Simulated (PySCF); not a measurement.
# Heavy-atom effects in `C(/C=C\CO)I`, C₄H₇IO

Molfile (atoms numbered from 1):
```
C4H7IO
     RDKit          3D

 13 12  0  0  0  0  0  0  0  0999 V2000
   -2.0495   -0.0770    1.6282 O   0  0  0  0  0  0  0  0  0  0  0  0
   -1.0248   -0.7702    0.9639 C   0  0  0  0  0  0  0  0  0  0  0  0
   -0.7920   -0.2111   -0.4056 C   0  0  0  0  0  0  0  0  0  0  0  0
    0.3609    0.2485   -0.9142 C   0  0  0  0  0  0  0  0  0  0  0  0
    1.6761    0.2281   -0.2378 C   0  0  0  0  0  0  0  0  0  0  0  0
    2.1586    2.1891    0.6114 I   0  0  0  0  0  0  0  0  0  0  0  0
   -1.7612    0.8372    1.7280 H   0  0  0  0  0  0  0  0  0  0  0  0
   -1.3656   -1.8162    0.8832 H   0  0  0  0  0  0  0  0  0  0  0  0
   -0.0903   -0.7882    1.5558 H   0  0  0  0  0  0  0  0  0  0  0  0
   -1.6985   -0.1295   -1.0161 H   0  0  0  0  0  0  0  0  0  0  0  0
    0.3476    0.6955   -1.9140 H   0  0  0  0  0  0  0  0  0  0  0  0
    1.7378   -0.4578    0.6131 H   0  0  0  0  0  0  0  0  0  0  0  0
    2.5058    0.0345   -0.9277 H   0  0  0  0  0  0  0  0  0  0  0  0
  1  2  1  0
  2  3  1  0
  3  4  2  0
  4  5  1  0
  5  6  1  0
  1  7  1  0
  2  8  1  0
  2  9  1  0
  3 10  1  0
  4 11  1  0
  5 12  1  0
  5 13  1  0
M  END
```

Level of theory for the GIAO shieldings: PBE0/pcJ-1 (dyall-v2z on I), no solvent, Gaussian nuclear model, structure from PBE0-D3(BJ)/def2-SVP (PySCF integrals, density fitting).

Equivalent atoms are averaged.

Isotropic shieldings, without relativity:
| atoms | σ (ppm) |
| --- | --- |
| I6 | 3617 |
| O1 | 299.2 |
| C2 | 124.5 |
| C3 | 38.9 |
| C4 | 46.8 |
| C5 | 162.9 |
| H7 | 31.24 |
| H8/H9 | 27.10 |
| H10 | 25.39 |
| H11 | 25.40 |
| H12/H13 | 27.83 |

(1) How do these values change with scalar relativity and with spin–orbit coupling?

(2) How much does spin–orbit coupling lower the total energy, and what happens to the HOMO–LUMO gap?

Results:

(1) 
```csv
atoms,place against the nearest atom past Zn,scalar change,spin change,"σ, full (ppm)"
I6,itself,-94,+1372,4894
O1,5 bonds away,-0.4,+4.2,303.0
C2,4 bonds away,-0.1,+1.5,125.9
C3,3 bonds away,-0.3,+1.7,40.3
C4,2 bonds away,-0.4,+1.8,48.2
C5,bonded,-3.5,+29.8,189.2
H7,6 bonds away,+0.01,+0.06,31.31
H8/H9,5 bonds away,-0.01,+0.11,27.20
H10,4 bonds away,-0.01,+0.03,25.41
H11,3 bonds away,-0.03,0.00,25.37
H12/H13,2 bonds away,-0.05,-0.39,27.39
```

Scalar change: spin-free X2C less non-relativistic. Spin change: spin–orbit X2C less spin-free X2C; at a heavy nucleus it also holds the spin-dependent field terms, which shield all compounds of the element alike (a few ppm at F already). Among H and C the largest spin change is at C5 (bonded): shielded by 29.8 ppm, so its chemical shift falls against a spin-free estimate.

(2) With screened-nuclear spin–orbit coupling the energy falls by 33.6 eV, nearly all of it in the cores of the heavy atoms; the gap goes from 5.67 to 5.46 eV.

Timing: 3 timed runs behind this (PBE0/pcJ-1 I:dyall-v2z NMR shielding; inputs of 13 atoms) took 1.7 to 6.7 min of wall time each, on one thread of Arm Neoverse V2. The hosts were shared with other jobs, which can slow a run.
